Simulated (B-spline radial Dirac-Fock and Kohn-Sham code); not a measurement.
The computed values come from a radial atomic solver: Dirac-Fock ΔSCF + Breit + QED. Free neutral atoms.

Question: Order these X-ray lines by photon energy, lowest first.
A. Fr Lη
B. Yb Lβ1
C. Hg Lβ1
D. Bi Lβ4
E. Re Lγ5
F. As Kα1

Answer: B (8403.3 eV), F (10542.4 eV), E (11327.6 eV), C (11822.3 eV), D (12691.9 eV), A (13246.0 eV).
